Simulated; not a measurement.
Consider the formal exchange of groups at the Si–O bond: `CO[SiH2]C` + `CC(C)S` → `C[SiH2]C(C)S` + dimethyl ether.

Computed with an electronic-structure code on PBE0-D4/def2-TZVP structures; ΔE is electronic, products minus reactants. CCSD(T)/CBS is the MP2 limit (def2-TZVPP, def2-QZVPP) plus CCSD(T) − MP2 in def2-TZVPP, frozen cores. DFT in def2-TZVPP. Each species was taken in one conformer, which may not be the lowest.

| level | ΔE (kcal/mol) | difference from CCSD(T)/CBS |
| --- | --- | --- |
| PBE-D4 | 30.9 | -4.1 |
| ωB97M-V | 34.0 | -1.0 |
| B2PLYP | 35.2 | 0.2 |
| PBE0 | 33.0 | -2.0 |
| SCS-MP2/def2-TZVPP | 35.6 | 0.6 |
| CCSD/def2-TZVPP | 35.1 | 0.1 |
| CCSD(T)/def2-TZVPP | 34.4 | -0.6 |
| HF/def2-QZVPP | 38.1 | 3.1 |
| SCS-MP2/def2-QZVPP | 36.1 | 1.1 |
| HF/CBS(def2) | 38.1 | 3.1 |
| CCSD(T)/CBS | 35.0 | 0 |

Largest T1 diagnostic among the species: 0.010.

From PBE to PBE0 (25 % exact exchange), in def2-TZVPP and without D4, ΔE moves by +1.3 kcal/mol. The D4 term adds −1.2 kcal/mol with B3LYP and −0.7 kcal/mol with PBE0; it sums over pairs of atoms, weighted by their polarisabilities, and B3LYP, whose exchange is more repulsive, gets the larger term.

B3LYP here is the variant with VWN-RPA as its local correlation; programs differ in this.

CCSD(T)/CBS has its own doubt, a few kJ/mol and more with outer-core shells, so smaller differences from it don't rank the levels.

Wall times of runs on species here (9 to 15 atoms): PBE-D4/def2-TZVPP single point (4 runs), 1.1 to 2.7 s each on 2 to 4 threads, plus one NVIDIA H100 GPU for one of the runs; PBE0-D4/def2-TZVP vibrational analysis (3 runs), 36 s to 1.8 min each on 4 threads. They ran on various AMD EPYC and Arm Neoverse processors (where recorded). Some hosts and some GPUs were shared, so the times are rough. The program was a development build.
